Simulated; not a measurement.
Reaction (redistribution): `[AlH2][SiH2][GeH3]` + `CBNCO` → `CB[SiH2][AlH2]` + `OC[NH][GeH3]`

Gas-phase electronic energies from the program, PBE0-D4/def2-TZVP geometries. CCSD(T)/CBS adds triple-zeta CCSD(T) − MP2 to the extrapolated MP2 energy (def2 sets, frozen cores). DFT in def2-TZVPP. B3LYP here is the variant with VWN-RPA as its local correlation; programs differ in this. For Ge outer-core shells are correlated without core-valence functions, which leaves a few kJ/mol of doubt a bond. Scalar relativity is left out up to krypton. Each species was taken in one conformer, which may not be the lowest.

```tsv
level	ΔE (kJ/mol)	difference from CCSD(T)/CBS
PBE-D4	185.4	1.9
PBE0-D4	188.0	4.5
B2PLYP	186.6	3.1
PBE0	189.7	6.2
B3LYP	188.9	5.4
MP2/def2-TZVPP	184.3	0.8
HF/def2-QZVPP	182.3	-1.2
MP2/def2-QZVPP	184.6	1.1
SCS-MP2/def2-QZVPP	181.4	-2.1
MP2/CBS(def2)	184.9	1.4
CCSD(T)/CBS	183.5	0
```

Largest T1 diagnostic among the species: 0.014.

The D4 term adds −3.3 kJ/mol with B3LYP and −1.7 kJ/mol with PBE0; it sums over pairs of atoms, weighted by their polarisabilities, and B3LYP, whose exchange is more repulsive, gets the larger term.

CCSD(T)/CBS has its own doubt, a few kJ/mol and more with outer-core shells, so smaller differences from it don't rank the levels.

Wall-clock times of runs on species here (10 to 13 atoms): PBE-D4/def2-TZVPP single point (4 runs), 2.3 to 4.3 s each on 2 to 4 threads; PBE0-D4/def2-TZVP vibrational analysis (2 runs), 2.7 to 4.4 min each on 2 threads. They ran on Arm Neoverse V1 or Arm Neoverse V2. The hosts were shared, so the times are rough. The program was a development build.
